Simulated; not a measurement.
Values are calculated unless marked as measured or tabulated.
Species: Ds9+. Configuration: [Hg] 5f14 6p5 6d2 (not the ground configuration).

Code: a radial shooting solver on a logarithmic mesh with Libxc functionals. Model: non-relativistic Kohn-Sham, PBE, spin-polarised, spherical densities, point nucleus; open shells are filled with parallel spins first (spin-orbit coupling, left out, can overturn this in heavy ions); relativity is left out, which matters for an element this heavy.

Energy parts (eV):
total: -1066944.69
kinetic: 1066775.02
electron-nucleus: -2516553.58
Hartree: 398580.66
exchange-correlation: -15746.80

Orbitals (lengths in bohr, moments of r in powers of bohr; <r^-3> diverges for s and p1/2):
| orbital | occ. | eigenvalue (eV) | <r^-3> |
|---|---|---|---|
| 1s up | 1 | -145723.3 | - |
| 1s down | 1 | -145723.2 | - |
| 2s up | 1 | -26319.34 | - |
| 2s down | 1 | -26319.17 | - |
| 2p up | 3 | -25618.17 | 49140 |
| 2p down | 3 | -25618.00 | 49140 |
| 3s up | 1 | -7138.557 | - |
| 3s down | 1 | -7138.466 | - |
| 3p up | 3 | -6781.655 | 11550 |
| 3p down | 3 | -6781.556 | 11550 |
| 3d up | 5 | -6114.435 | 2143 |
| 3d down | 5 | -6114.303 | 2143 |
| 4s up | 1 | -2081.568 | - |
| 4s down | 1 | -2081.422 | - |
| 4p up | 3 | -1906.450 | 3253 |
| 4p down | 3 | -1906.290 | 3253 |
| 4d up | 5 | -1577.277 | 567.4 |
| 4d down | 5 | -1577.097 | 567.4 |
| 4f up | 7 | -1113.566 | 160.0 |
| 4f down | 7 | -1113.398 | 160.0 |
| 5s up | 1 | -594.2469 | - |
| 5s down | 1 | -593.9248 | - |
| 5p up | 3 | -518.2924 | 903.4 |
| 5p down | 3 | -517.9616 | 903.2 |
| 5d up | 5 | -380.5410 | 140.4 |
| 5d down | 5 | -380.1587 | 140.5 |
| 5f up | 7 | -205.4948 | 29.43 |
| 5f down | 7 | -204.8384 | 29.62 |
| 6s up | 1 | -193.9388 | - |
| 6s down | 1 | -191.2652 | - |
| 6p up | 3 | -167.7166 | 195.4 |
| 6p down | 2 | -164.8751 | 198.1 |
| 6d up | 2 | -124.0080 | 25.42 |
| 6d down | 0 | -121.0644 | 25.40 |

The highest occupied level is 6d up at -124.01 eV. The density falls to 0.001 e/bohr^3 at r = 2.72 bohr. The spin density at the nucleus is -3.639 e/bohr^3 (1s -0.297, 2s -0.080, 3s -0.100, 4s 0.006, 5s 0.421, 6s -3.590).

The run behind this took 0.29 s (wall time) on one thread (processor not recorded).
